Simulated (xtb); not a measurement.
xtb input (GFN2-xTB):

```bash
xtb mol.xyz --gfn 2 --ohess tight --chrg -1 --uhf 0
```
mol.xyz:
```
6

Si    -0.56463760    -0.09526751    -0.01343162
As     1.65275080    -0.40511343    -0.62760467
H     -1.40551784    -0.95030712    -0.92383048
H     -0.98754758     1.25966963    -0.21105182
H     -0.89793599    -0.49666836     1.37159900
H      2.14214176     0.68820871     0.41413248
```

Output:

```
           -------------------------------------------------
          |                Calculation Setup                |
           -------------------------------------------------

           -------------------------------------------------
          |                 G F N 2 - x T B                 |
           -------------------------------------------------

        Reference                      10.1021/acs.jctc.8b01176
      * Hamiltonian:
        H0-scaling (s, p, d)           1.850000    2.230000    2.230000
        zeta-weighting                 0.500000
      * Dispersion:
        s8                             2.700000
        a1                             0.520000
        a2                             5.000000
        s9                             5.000000
      * Repulsion:
        kExp                           1.500000    1.000000
        rExp                           1.000000
      * Coulomb:
        alpha                          2.000000
        third order                    shell-resolved
        anisotropic                    true
        a3                             3.000000
        a5                             4.000000
        cn-shift                       1.200000
        cn-exp                         4.000000
        max-rad                        5.000000

          ...................................................
          :                      SETUP                      :
          :.................................................:
          :  # basis functions                  24          :
          :  # atomic orbitals                  22          :
          :  # shells                           10          :
          :  # electrons                        14          :
          :  max. iterations                   250          :
          :  Hamiltonian                  GFN2-xTB          :
          :  restarted?                      false          :
          :  GBSA solvation                  false          :
          :  PC potential                    false          :
          :  electronic temp.          300.0000000     K    :
          :  accuracy                    1.0000000          :
          :  -> integral cutoff          0.2500000E+02      :
          :  -> integral neglect         0.1000000E-07      :
          :  -> SCF convergence          0.1000000E-05 Eh   :
          :  -> wf. convergence          0.1000000E-03 e    :
          :  Broyden damping             0.4000000          :
          :  net charge                         -1          :
          :  unpaired electrons                  0          :
          ...................................................

 iter      E             dE          RMSdq      gap      omega  full diag
   1     -6.1324416 -0.613244E+01  0.848E+00    3.79       0.0  T
   2     -6.2266357 -0.941941E-01  0.141E+01    1.88       1.0  T
   3     -6.3116682 -0.850325E-01  0.934E+00    2.51       1.0  T
   4     -6.2539191  0.577490E-01  0.847E+00    2.22       1.0  T
   5     -6.3238473 -0.699282E-01  0.154E+00    2.98       1.0  T
   6     -6.3231347  0.712601E-03  0.131E+00    2.98       1.0  T
[...]
          |                Geometry Summary                 |
           -------------------------------------------------

      molecular mass/u    :      107.0388563
   center of mass at/Å    :        1.0142496      -0.3072151      -0.4213388
  moments of inertia/u·Å² :        0.7702596E+01   0.1170746E+03   0.1194943E+03
rotational constants/cm⁻¹ :        0.2188565E+01   0.1439905E+00   0.1410747E+00

 * 4 selected distances

     #   Z          #   Z                                           value/Å
     1  14 Si       2  33 As                                      2.1948316 (max)
     1  14 Si       3   1 H                                       1.5005380 (min)
     1  14 Si       4   1 H                                       1.5099146
     1  14 Si       5   1 H                                       1.5146832

 * 2 distinct bonds (by element types)

   Z      Z             #   av. dist./Å        max./Å        min./Å
   1 H   14 Si          3     1.5083786     1.5146832     1.5005380
  14 Si  33 As          1     2.1948316     2.1948316     2.1948316

           -------------------------------------------------
          |               Frequency Printout                |
           -------------------------------------------------
 projected vibrational frequencies (cm⁻¹)
eigval :       -0.00    -0.00    -0.00    -0.00     0.00     0.00
eigval :      186.01   456.34   514.66   521.27   693.48   857.39
eigval :      904.47   944.41  1602.31  1676.09  1766.43  1859.84
 reduced masses (amu)
   1: 10.63   2: 24.22   3: 51.43   4: 55.91   5: 56.83   6: 54.61   7:  1.68   8:  4.62
   9: 37.92  10:  4.75  11:  4.24  12:  1.88  13:  2.90  14:  2.32  15:  1.93  16:  1.89
  17:  1.88  18:  1.48
 IR intensities (km·mol⁻¹)
   1:  0.41   2:  4.62   3:  7.90   4:  7.59   5:  5.52   6:  1.76   7:  1.01   8: 67.14
   9:  5.37  10:104.87  11: 83.92  12:229.78  13:530.96  14:628.16  15:******  16:894.21
  17:******  18:765.85
 Raman intensities (Ä⁴*amu⁻¹)
   1:  0.00   2:  0.00   3:  0.00   4:  0.00   5:  0.00   6:  0.00   7:  0.00   8:  0.00
   9:  0.00  10:  0.00  11:  0.00  12:  0.00  13:  0.00  14:  0.00  15:  0.00  16:  0.00
Molecule has no symmetry elements
It seems to be the C1 point group
  17:  0.00  18:  0.00
 output can be read by thermo (or use thermo option).
 writing <g98.out> molden fake output.
 recommended (thermochemical) frequency scaling factor: 1.0
           -------------------------------------------------
          |             Thermodynamic Functions             |
           -------------------------------------------------

c1  symmetry found (for desy threshold:  0.10E+00) used in thermo

          ...................................................
          :                      SETUP                      :
          :.................................................:
          :  # frequencies                          12      :
          :  # imaginary freq.                       0      :
          :  linear?                             false      :
          :  only rotor calc.                    false      :
          :  symmetry                               c1      :
          :  rotational number                       1      :
          :  scaling factor                  1.0000000      :
          :  rotor cutoff                   50.0000000 cm⁻¹ :
          :  imag. cutoff                  -20.0000000 cm⁻¹ :
          :.................................................:

    mode    ω/cm⁻¹     T·S(HO)/kcal·mol⁻¹    T·S(FR)/kcal·mol⁻¹   T·S(vib)
   ------------------------------------------------------------------------
       1    186.01    -0.67597 ( 99.48%)    -0.66702 (  0.52%)    -0.67592
   ------------------------------------------------------------------------

   temp. (K)  partition function   enthalpy   heat capacity  entropy
                                   cal/mol     cal/K/mol   cal/K/mol   J/K/mol
 298.15  VIB   2.43                  972.271      8.102      5.027
         ROT  0.251E+05              888.752      2.981     23.111
         INT  0.610E+05             1861.024     11.083     28.138
         TR   0.107E+28             1481.254      4.968     39.903
         TOT                        3342.2777    16.0507    68.0404   284.6809

       T/K    H(0)-H(T)+PV         H(T)/Eh          T*S/Eh         G(T)/Eh
   ------------------------------------------------------------------------
    298.15    0.532626E-02    0.326249E-01    0.323282E-01    0.296698E-03
   ------------------------------------------------------------------------

         :::::::::::::::::::::::::::::::::::::::::::::::::::::
         ::                  THERMODYNAMIC                  ::
         :::::::::::::::::::::::::::::::::::::::::::::::::::::
         :: total free energy          -6.300666202605 Eh   ::
         ::.................................................::
         :: total energy               -6.300962901030 Eh   ::
         :: zero point energy           0.027298619511 Eh   ::
         :: G(RRHO) w/o ZPVE           -0.027001921086 Eh   ::
         :: G(RRHO) contrib.            0.000296698425 Eh   ::
         :::::::::::::::::::::::::::::::::::::::::::::::::::::

optimized geometry written to: xtbopt.xyz

           -------------------------------------------------
          | TOTAL ENERGY               -6.300962901030 Eh   |
          | TOTAL ENTHALPY             -6.268338023014 Eh   |
          | TOTAL FREE ENERGY          -6.300666202605 Eh   |
          | GRADIENT NORM               0.000427785524 Eh/α |
          | HOMO-LUMO GAP               3.463671038116 eV   |
           -------------------------------------------------

------------------------------------------------------------------------
------------------------------------------------------------------------
 total:
 SCF:
 ANC optimizer:
 analytical hessian:
Note: The following floating-point exceptions are signalling: IEEE_UNDERFLOW_FLAG IEEE_DENORMAL
normal termination of xtb
```

It need not be the lowest isomer of its formula. Whether it binds its extra electron was not tested at this geometry.
